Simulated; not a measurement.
`O=C=[N][Ti]([F])([F])[N]=C=O` at its PBE0-D4/def2-TZVP geometry, where that method's forces vanish. Charge 0, multiplicity 1.

```xyz
9

O    -1.3437    3.3735    0.9506
C    -0.7337    2.4559    0.5892
N    -0.1009    1.5021    0.2140
Ti    0.8855    0.0311   -0.3668
F     2.3594   -0.0866    0.5544
F     1.2708    0.2138   -2.0559
N    -0.1331   -1.5102   -0.1192
C    -0.7870   -2.5092    0.0400
O    -1.4173   -3.4704    0.1936
```

Q: What forces (eV/Å) does B3LYP-D4/def2-TZVPP give on these atoms? (Estimate.)

A: Computed: 
```
O1  -0.186  0.281  0.110
C2   0.102 -0.153 -0.060
N3  -0.063  0.096  0.037
Ti4 -0.174 -0.006  0.072
F5   0.375 -0.030  0.234
F6   0.098  0.046 -0.429
N7  -0.065 -0.101  0.015
C8   0.106  0.160 -0.026
O9  -0.192 -0.294  0.047
```

B3LYP here is the variant with VWN-RPA as its local correlation; programs differ in this.

Wall-clock times of runs on this molecule (9 atoms): B3LYP-D4/def2-TZVPP single point, 7.5 s; PBE0-D4/def2-TZVP vibrational analysis, 2.7 min. They ran on one NVIDIA H100 GPU, with 2 threads of AMD EPYC 7R13. The hosts and some GPUs were shared, and the program was a development build.
